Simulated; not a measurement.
Reactions of GaH$_{5}$OSSi, SMILES `[OH][Ga]([SiH3])[SH]`.

Gas-phase electronic energies from the program, PBE0-D4/def2-TZVP geometries. CBS: MP2 limit from def2 TZ/QZ plus the TZ coupled-cluster correction, frozen cores. This one scheme is used for every species, atoms too. For atomizations the MP2-based limit and the directly extrapolated one differ by several kJ/mol either way, and by 10 to 25 for some Ge, Se and Sn compounds, so smaller differences from it don't rank the levels. DFT in def2-TZVPP. Open shells (•) are unrestricted, without spin–orbit coupling. Spin–orbit coupling would lower the free atoms: a little for O, S, Si; clearly for Ga. For Ga outer-core shells are correlated without core-valence functions, so the limit isn't a true one: a few kJ/mol of doubt a bond, and 10 to 20 or more in all where bonds break to atoms. Scalar relativity is left out up to krypton. One conformer a species, not always the lowest.

```
                                                                    reaction  CCSD(T)/CBS(def2) (kJ/mol)
                         `[OH][Ga]([SiH3])[SH]` → Ga• + 5 H• + O• + S• + Si•                        2703
                       `[OH][Ga]([SiH3])[SH]` + H₂ → `[SiH3][GaH][SH]` + H₂O                          42
                `[OH][Ga]([SiH3])[SH]` + CH₃OH → `C[O][Ga]([OH])[SH]` + SiH₄                         -29
                  `[OH][Ga]([SiH3])[SH]` + H₂S → `[OH][Ga]([SH])[SH]` + SiH₄                         -63
          `[OH][Ga]([SiH3])[SH]` + `[GaH3]` → `[OH][Ga]([SiH3])[GaH2]` + H₂S                           ?
                `[OH][Ga]([SiH3])[SH]` + CH₄ → `[CH3][Ga]([SiH3])[SH]` + H₂O                          72
                  `[OH][Ga]([SiH3])[SH]` + H₂O → `[OH][Ga]([OH])[SH]` + SiH₄                         -29
`[OH][Ga]([SiH3])[SH]` + `CNB[SiH3]` → `CN([SiH3])B[SiH3]` + `[OH][GaH][SH]`                          -4
      `[OH][Ga]([SiH3])[SH]` + `CC(F)F` → `CC(F)(F)[SiH3]` + `[OH][GaH][SH]`                           ?
      `[OH][Ga]([SiH3])[SH]` + `OC(F)Cl` → `FC(Cl)O[SiH3]` + `[OH][GaH][SH]`                           ?
```

Problem. Fill in the missing values. (Best estimate.)

Solution. The calculation gave: `[OH][Ga]([SiH3])[SH]` + `[GaH3]` → `[OH][Ga]([SiH3])[GaH2]` + H₂S: +53.1 kJ/mol; `[OH][Ga]([SiH3])[SH]` + `CC(F)F` → `CC(F)(F)[SiH3]` + `[OH][GaH][SH]`: +59.1 kJ/mol; `[OH][Ga]([SiH3])[SH]` + `OC(F)Cl` → `FC(Cl)O[SiH3]` + `[OH][GaH][SH]`: -54.6 kJ/mol.

Largest T1 diagnostic: 0.015, for `[OH][Ga]([SiH3])[GaH2]`.

Wall-clock times of runs on species here (2 to 15 atoms): PBE0-D4/def2-TZVPP single point (21 runs), 0.05 to 6 s each on 2 to 4 threads; PBE0-D4/def2-TZVP relaxation (21 runs), 0.15 to 74 s each on 2 to 4 threads, plus one NVIDIA H100 GPU for one of the runs; CCSD(T)/def2-TZVPP single point (21 runs), 0.1 s to 9.9 min each on 2 to 4 threads, plus one NVIDIA H100 GPU for 2 of the runs; PBE0-D4/def2-TZVP vibrational analysis (17 runs), 0.15 s to 3.5 min each on 2 to 4 threads. They ran on various AMD EPYC, Arm Neoverse and Intel Xeon processors (where recorded). Some hosts and some GPUs were shared with other jobs. The program was a development build.
